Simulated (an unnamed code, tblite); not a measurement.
Cost and result up the ladder for W(C6H5NMe2)(CO)3 (C11H11NO3W) (27 atoms). Charge 0, multiplicity 1. Geometry: PBE-D4/def2-SVP.

```xyz
27

W    -0.061    0.222    1.553
C    -0.376   -0.318   -0.867
N     0.459   -0.098   -1.936
C     0.527    1.230   -2.528
C     1.599   -0.981   -2.134
C    -1.328    0.682   -0.440
C    -2.219    0.423    0.646
C    -2.207   -0.824    1.339
C    -1.192   -1.762    0.996
C    -0.291   -1.530   -0.089
H    -0.474    1.572   -2.855
H     0.952    1.986   -1.827
H     1.170    1.189   -3.426
H     2.142   -0.668   -3.044
H     1.273   -2.030   -2.286
H     2.308   -0.951   -1.276
H    -1.386    1.651   -0.946
H    -2.942    1.200    0.930
H    -2.905   -1.020    2.162
H    -1.108   -2.705    1.556
H     0.457   -2.294   -0.323
C     1.660    1.019    0.989
O     2.646    1.460    0.524
C     0.858   -0.658    3.075
O     1.372   -1.224    3.964
C    -0.355    1.760    2.767
O    -0.581    2.667    3.475
```

The unnamed code on 2 threads of AMD EPYC 7R13 on a shared host and a share (18 GiB) of an NVIDIA H100 80GB HBM3; xTB runs through tblite. Times are rough, summed over both states, and most runs start from the orbitals of an earlier one. PBE-QIDH/def2-TZVP serves as the yardstick here, not as an exact answer. The other state is a doublet.

In the def2 sets W takes a core potential; there is no spin–orbit coupling. The xTB rows come from tblite. B3LYP takes the VWN-RPA correlation. Correlated methods freeze 15 core orbitals; core or outer-core shells of W are correlated, in sets that lack core-valence functions. Single mean-field runs in def2-TZVP are fitted with def2-universal-jkfit.

Correlated methods converge slowly with the basis.

Raw xTB energies of ions are shifted by several eV.

```csv
level,functions,wall time,vertical IE (eV),difference from PBE-QIDH/def2-TZVP (eV),remarks
GFN2-xTB,80,–,11.86,4.65,–
GFN1-xTB,91,–,13.28,6.07,–
PBE-D4/def2-TZVP,571,17 s,7.12,-0.08,–
B3LYP-D4/def2-TZVP,571,19 s,7.15,-0.06,–
r2SCAN-D4/def2-TZVP (with forces),571,26 s,7.09,-0.11,–
PBE0-D4/def2-TZVP,571,26 s,7.09,-0.12,–
r2SCAN0-D4/def2-TZVP,571,30 s,7.07,-0.14,–
PBE-QIDH/def2-TZVP (with forces),571,37 s,7.21,0.00,test for broken spin undecided (singlet)
```
